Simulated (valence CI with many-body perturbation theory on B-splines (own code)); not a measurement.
**E1 transitions of Bk³⁴⁺**

Method: valence CI with perturbative core correlation (CI+MBPT): three valence electrons over a frozen Dirac-Fock core [Kr] 4d10 4f14, radial functions for each j: 11 s, 11 p, 9 d, 7 f, 5 g, 2 h, 1 i, with the one-electron correlation potential Σ1, the two-electron term Σ2, the three-electron term Σ3, Breit, model QED; selected CI, second order for the rest (own B-spline code, finite nucleus).

No measured spectrum was set against this ion. As an estimate, large intervals hold to a few tenths of a per cent, small ones and those within an open d or f shell to about a per cent. The list stops below the first excitations out of the core.

Lines 1 to 9 of 9 in falling wavelength, among levels below 220.36 eV, chosen from the strongest by gf and those to the six lowest levels. Wavelengths and rates use the calculated energies. Electric multipoles are in the length gauge, E1 and E2 with the static RPA response of the core. Weak lines are less certain than strong ones. Lines between different terms over intervals too small for the method are left out, as are lines whose strength nearly cancels. The highest levels of a list are the least certain.

Levels are named by their leading jj configuration (3d3/2^4 stands for four electrons in 3d with j = 3/2), which in mixed levels can hold well under half, so a name can repeat and another be missing. Letters in brackets count levels of one name in rising energy.

```json
{"λ vac (nm)": "50.40", "Upper": "(5s^2 5p3/2) J=3/2", "Lower": "(5s 5p1/2^2) J=1/2", "A (s⁻¹)": "3.09e+06", "S (a.u.) with core polarisation": "7.81e-04", "S without": "9.18e-04"}
{"λ vac (nm)": "18.05", "Upper": "(5s 5p1/2 5p3/2) J=3/2 [a]", "Lower": "(5s^2 5p3/2) J=3/2", "A (s⁻¹)": "2.67e+09", "S (a.u.) with core polarisation": "3.10e-02", "S without": "3.68e-02"}
{"λ vac (nm)": "16.63", "Upper": "(5s 5p1/2 5p3/2) J=5/2", "Lower": "(5s^2 5p3/2) J=3/2", "A (s⁻¹)": "1.50e+10", "S (a.u.) with core polarisation": "2.05e-01", "S without": "2.43e-01"}
{"λ vac (nm)": "15.92", "Upper": "(5s 5p1/2^2) J=1/2", "Lower": "(5s^2 5p1/2) J=1/2", "A (s⁻¹)": "3.36e+10", "S (a.u.) with core polarisation": "1.34e-01", "S without": "1.58e-01"}
{"λ vac (nm)": "15.11", "Upper": "(5s 5p1/2 5p3/2) J=3/2 [b]", "Lower": "(5s^2 5p3/2) J=3/2", "A (s⁻¹)": "2.11e+10", "S (a.u.) with core polarisation": "1.44e-01", "S without": "1.69e-01"}
{"λ vac (nm)": "14.97", "Upper": "(5s 5p1/2 5p3/2) J=1/2", "Lower": "(5s^2 5p3/2) J=3/2", "A (s⁻¹)": "2.59e+10", "S (a.u.) with core polarisation": "8.58e-02", "S without": "1.01e-01"}
{"λ vac (nm)": "7.243", "Upper": "(5s 5p1/2 5p3/2) J=3/2 [a]", "Lower": "(5s^2 5p1/2) J=1/2", "A (s⁻¹)": "6.53e+09", "S (a.u.) with core polarisation": "4.90e-03", "S without": "5.72e-03"}
{"λ vac (nm)": "6.718", "Upper": "(5s 5p1/2 5p3/2) J=3/2 [b]", "Lower": "(5s^2 5p1/2) J=1/2", "A (s⁻¹)": "5.62e+11", "S (a.u.) with core polarisation": "3.36e-01", "S without": "3.93e-01"}
{"λ vac (nm)": "6.689", "Upper": "(5s 5p1/2 5p3/2) J=1/2", "Lower": "(5s^2 5p1/2) J=1/2", "A (s⁻¹)": "9.07e+11", "S (a.u.) with core polarisation": "2.68e-01", "S without": "3.13e-01"}
```

Timing: the run behind this needed 2.6 min of wall time on one thread of Arm Neoverse N1. The host was shared with other jobs.
